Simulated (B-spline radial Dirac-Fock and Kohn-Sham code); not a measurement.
Method: Dirac-Fock densities. Computed with a radial B-spline solver.

Question: This computed X-ray form factor belongs to an atom or ion in its tabulated ground configuration. Which?

| sin θ/λ (Å⁻¹) | f₀ |
| --- | --- |
| 0.06 | 35.977 |
| 0.08 | 35.959 |
| 0.13 | 35.892 |
| 0.16 | 35.837 |
| 0.8 | 32.299 |
| 1.01 | 30.426 |
| 1.28 | 27.806 |
| 2.04 | 20.812 |
| 2.57 | 17.125 |

Answer: Db⁶⁹⁺, with 36 electrons in [Ar] 3d10 4s2 4p6. f₀ tends to the number of electrons as s goes to zero, which the first rows give only roughly, and the rate of fall reflects the nuclear charge, 105.

Question: This computed X-ray form factor belongs to an atom or ion in its tabulated ground configuration. Which?

| sin θ/λ (Å⁻¹) | f₀ |
| --- | --- |
| 0.15 | 66.655 |
| 0.29 | 63.227 |
| 0.36 | 60.915 |
| 0.45 | 57.552 |
| 0.56 | 53.122 |
| 0.7 | 47.440 |
| 1.68 | 22.052 |
| 3.24 | 11.699 |
| 4.03 | 9.036 |

Answer: Pu²⁶⁺, with 68 electrons in [Xe] 4f14. f₀ tends to the number of electrons as s goes to zero, which the first rows give only roughly, and the rate of fall reflects the nuclear charge, 94.

Question: This computed X-ray form factor belongs to an atom or ion in its tabulated ground configuration. Which?

```
sin θ/λ (Å⁻¹)     f₀
          0.1  8.925
         0.15  8.832
         0.44  7.690
         0.54  7.131
         1.54  2.460
         2.34  1.456
         3.56  1.020
         5.41  0.576
         6.67  0.376
```

Answer: K¹⁰⁺, with 9 electrons in [He] 2s2 2p5. f₀ tends to the number of electrons as s goes to zero, which the first rows give only roughly, and the rate of fall reflects the nuclear charge, 19.
